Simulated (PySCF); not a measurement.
CH₃BCl₂, singlet, at a GFN2-xTB geometry. Base run: CAMB3LYP/def2-SVP, polarisability (PySCF).

Input for PySCF:
```python
from pyscf import gto, scf, dft
from pyscf.prop import polarizability

mol = gto.M(
    atom='''
B    -0.20108501    0.16361280   -0.16112342
Cl    1.41904673   -0.06628085   -0.69366466
Cl   -0.67274080   -0.55528024    1.32610956
C    -1.21620893    1.01107967   -1.02709883
H    -2.19280592    1.10677641   -0.56127869
H    -1.35866108    0.56186831   -2.00919821
H    -0.83305510    2.01335184   -1.21287611
''',
    basis='def2-svp',
    verbose=4,
)

mf = dft.RKS(mol)
mf.xc = 'camb3lyp'
mf.kernel()
alpha = mf.Polarizability().polarizability()[2, 2]
print('alpha_zz =', alpha)
```

The base run was repeated with changes; each row names its change, and settings that it needs were set with it.

```json
[
 {"change": "base", "alpha_zz (bohr³)": "40.72", "basis functions": "79", "core-seconds (rough)": "30"},
 {"change": "functional = hf", "alpha_zz (bohr³)": "38.04", "basis functions": "79", "core-seconds (rough)": "3"},
 {"change": "basis = cc-pVDZ", "alpha_zz (bohr³)": "43.30", "basis functions": "79", "core-seconds (rough)": "50"},
 {"change": "functional = lda,vwn", "alpha_zz (bohr³)": "42.97", "basis functions": "79", "core-seconds (rough)": "10"},
 {"change": "basis = 6-31+G*", "alpha_zz (bohr³)": "(withheld)", "basis functions": "(withheld)", "core-seconds (rough)": "50"},
 {"change": "basis = 6-31G*", "alpha_zz (bohr³)": "(withheld)", "basis functions": "(withheld)", "core-seconds (rough)": "50"},
 {"change": "basis = aug-cc-pVDZ", "alpha_zz (bohr³)": "55.48", "basis functions": "127", "core-seconds (rough)": "100"},
 {"change": "basis = 6-31G", "alpha_zz (bohr³)": "40.60", "basis functions": "50", "core-seconds (rough)": "20"},
 {"change": "finite field (a.u.) = 0.005; conv_tol = 1e-11", "alpha_zz (bohr³)": "40.72", "basis functions": "79", "core-seconds (rough)": "30"},
 {"change": "finite field (a.u.) = 0.001; conv_tol = 1e-6", "alpha_zz (bohr³)": "40.72", "basis functions": "79", "core-seconds (rough)": "20"},
 {"change": "finite field (a.u.) = 2e-4; conv_tol = 1e-11", "alpha_zz (bohr³)": "40.72", "basis functions": "79", "core-seconds (rough)": "40"},
 {"change": "finite field (a.u.) = 2e-4; conv_tol = 1e-6", "alpha_zz (bohr³)": "37.91", "basis functions": "79", "core-seconds (rough)": "20"}
]
```

**Question.** Some entries are withheld; supply them.

**Answer.** 
- basis = 6-31+G*, alpha_zz (bohr³): 48.81
- basis = 6-31+G*, basis functions: 86
- basis = 6-31G*, alpha_zz (bohr³): 42.89
- basis = 6-31G*, basis functions: 70

Finite-field rows take the second difference of the energy in a field along z; a small field with loose convergence shows SCF noise divided by the square of the field, and a large one adds hyperpolarisability.
